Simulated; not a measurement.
`F[SiH](Cl)[O][GeH3]` + `C#CBF` → `C#C[SiH](F)Cl` + `FB[O][GeH3]`  (redistribution)

Calculated with an electronic-structure code (gas phase, PBE0-D4/def2-TZVP geometries, no zero-point term in ΔE). CBS: MP2 limit from def2 TZ/QZ plus the TZ coupled-cluster correction, frozen cores. Functionals use def2-TZVPP. B3LYP here is the variant with VWN-RPA as its local correlation; programs differ in this. For Ge outer-core shells are correlated without core-valence functions, which leaves a few kJ/mol of doubt a bond. Scalar relativity is left out up to krypton. One conformer a species, not always the lowest.

```json
{"level": "LDA (SPW92)", "ΔE (kJ/mol)": "-13.9"}
{"level": "r2SCAN-D4", "ΔE (kJ/mol)": "-7.1"}
{"level": "B3LYP-D4", "ΔE (kJ/mol)": "-4.9"}
{"level": "BHLYP-D4", "ΔE (kJ/mol)": "-1.9"}
{"level": "r2SCANh", "ΔE (kJ/mol)": "-7.4"}
{"level": "MP2/def2-SVP", "ΔE (kJ/mol)": "-23.5"}
{"level": "HF/CBS(def2)", "ΔE (kJ/mol)": "0.2"}
{"level": "MP2/CBS(def2)", "ΔE (kJ/mol)": "-7.5"}
```

(1) What does CCSD(T)/CBS give? (Estimate.)

Largest T1 diagnostic among the species: 0.015.

Results:

(1) Computed: -6.8 kJ/mol. The listed levels differ from it by -7.1, -0.3, 1.9, 4.9, -0.6, -16.7, 7.0, -0.7 kJ/mol.

At CCSD(T), def2-SVP lies −16.2 kJ/mol from the extrapolated value and def2-TZVPP −2.5 kJ/mol. The D4 term adds +3.1 kJ/mol with B3LYP and +1.8 kJ/mol with PBE0; it sums over pairs of atoms, weighted by their polarisabilities, and B3LYP, whose exchange is more repulsive, gets the larger term.

CCSD(T)/CBS has its own doubt, a few kJ/mol and more with outer-core shells, so smaller differences from it don't rank the levels.

Wall-clock times of runs on species here (6 to 9 atoms): PBE0-D4/def2-TZVPP single point (4 runs), 1.3 to 3.5 s each; B3LYP-D4/def2-TZVPP single point (4 runs), 1.8 to 5.5 s each; PBE0-D4/def2-TZVP relaxation (4 runs), 8.5 to 36 s each; PBE0-D4/def2-TZVP vibrational analysis (4 runs), 37 s to 2.3 min each. They ran on 2 to 4 threads of Arm Neoverse V2 (where recorded). Some hosts were shared, so the times are rough. The program was a development build.
